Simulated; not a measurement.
PBE against PBE0 for [IrO]+. Each level is taken at its own relaxed geometries (where no basis is named, def2-TZVP with def2 ECPs; DFT functionals carry a dispersion term only where D3 is named).

The structure compared is the lowest at PBE0 among those that both levels reach and that pass the checks made (modes over 15 cm⁻¹, clear bonding, no singlet with degenerate open orbitals and, where defined, T1 under 0.022 for singlets or 0.03 for open shells and <S²> within 0.1 of the pure value). Its geometry at PBE:

```xyz
2

Ir     0.0502     0.0186    -0.8632
O     -0.0502    -0.0186     0.8632
```
Charge +1, spin multiplicity 5.

```
quantity                              PBE  r2SCAN  B3LYP (VWN5)        PBE0
----------------------------------  -----  ------  ------------  ----------
septet above quintet (kcal/mol)      77.0    69.4          73.8  (withheld)
mean O–Ir bond of the quintet (Å)   1.730   1.716         1.730  (withheld)
highest mode of the quintet (cm⁻¹)    890     926           886  (withheld)
```

Task: Estimate the withheld PBE0 values from the levels shown.

Result: 
- septet above quintet (kcal/mol), PBE0: 71.5
- mean O–Ir bond of the quintet (Å), PBE0: 1.711
- highest mode of the quintet (cm⁻¹), PBE0: 923

PBE − PBE0: septet above quintet (kcal/mol) +5.5; mean O–Ir bond of the quintet (Å) +0.018; highest mode of the quintet (cm⁻¹) -33.

Energy differences are electronic, without zero-point terms. Open shells are unrestricted. Multiplicity 1 is left out (<S²> = 1.722 at PBE0). Multiplicity 3 is left out (<S²> = 2.723 at PBE0). The multiplicity alone is fixed; the levels may sit in different spatial states. CCSD(T) was run as well and its T1 diagnostic is 0.061 or more at all its ends: a warning sign that the checks above can't see in DFT.

PBE0 is itself an approximate functional, so these are differences between two approximations. Differences are taken before rounding.
Like structures have the same bonds, angles within 12° and torsions within 30°; open shells and d-metal species must also agree within 0.045 Å and 12 % in the top mode, and such a diatomic may not be both longer by over 0.015 Å and stiffer by over 3 % at one level, to screen out the grossest mismatches of electronic state.
Spin–orbit coupling is left out, which matters for heavy atoms.
Bonds are judged by distance (1.2 times the sum of covalent radii, 1.32 for bridging hydrogen, 1.5 where pieces are held stiffly; atoms across a flat four-ring of two O, N, S or halogen bridges, and doubly bridged s-block atoms, are not joined).
